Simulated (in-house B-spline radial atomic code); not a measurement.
## Binding energies in Rf⁵⁺

NIST's tabulated ground configuration is [Rn] 5f13; each binding energy is the energy of the ion with one electron taken from that subshell, relaxed, less that of the parent. All numbers are computed (Dirac-Hartree-Fock, average of configuration; Fermi nucleus of rms radius 5.95324 fm) with a radial B-spline atomic code at the basis-set limit, not measured. Energies include first-order Breit, QED and recoil terms.

```csv
subshell,X-ray name,binding energy (eV),-ε (eV),relaxation (eV)
1s,K,156868,158130.3,118.1
2s,L1,31045.5,31287.1,70.4
2p1/2,L2,30041.3,30294.2,77.3
2p3/2,L3,22940.1,23096.5,68.1
3p1/2,M2,7800,7880.4,42.7
3p3/2,M3,6099.9,6155.9,37.6
3d3/2,M4,5397.2,5452.7,41.9
3d5/2,M5,5084.6,5134.4,40.3
4s,N1,2338,2367.9,20.0
4p1/2,N2,2121.2,2151.1,20.4
4p3/2,N3,1648,1669.7,17.7
4d3/2,N4,1310.8,1331.5,18.3
4d5/2,N5,1228.8,1247.8,17.5
5s,O1,614.5,625.4,8.3
5p1/2,O2,521.3,531.7,8.0
5p3/2,O3,396.6,403.8,6.4
5d3/2,O4,259.1,265.1,5.6
5d5/2,O5,240.5,245.8,5.2
6s,P1,145.4,147.4,1.4
6p1/2,P2,112.8,114.5,1.3
6p3/2,P3,88.92,89.76,0.72
5f,-,82.36,85.45,3.28
```

Relaxation = -ε minus the binding energy without Breit, QED and recoil terms.

Emission lines follow as differences of binding energies, with λ = 12398.42 eV·Å / E:

```csv
line,holes,energy (eV),wavelength (Å)
K-L3,1s → 2p3/2,133927.5,0.092576
K-L2,1s → 2p1/2,126826.3,0.097759
K-M3,1s → 3p3/2,150767.7,0.082235
L3-M5,2p3/2 → 3d5/2,17855.5,0.69438
L2-M4,2p1/2 → 3d3/2,24644.1,0.5031
L1-M3,2s → 3p3/2,24945.6,0.49702
L2-N4,2p1/2 → 4d3/2,28730.5,0.43154
```

Task: What screening constant σ does Moseley's law, E = (3/4)·13.6057 eV·(Z - σ)², need for K-L3?

Result: σ = -10.56.

Moseley's non-relativistic formula needs a falling, then negative, screening constant for heavy elements, because relativity binds the 1s electron more strongly than the formula allows.

Task: What does it cost to remove both a 3p1/2 and a 6p3/2 electron?

Result: 7906.6 eV, which is 17.63 eV more than the two single binding energies together.

Task: What does it cost to remove both a 5p1/2 and a 6s electron?

Result: 686.84 eV, which is 20.1 eV more than the two single binding energies together.

Time and hardware: 39 timed runs behind this needed 1.4 to 1.8 s of wall time each (median 1.5 s), on one thread (processor not recorded).
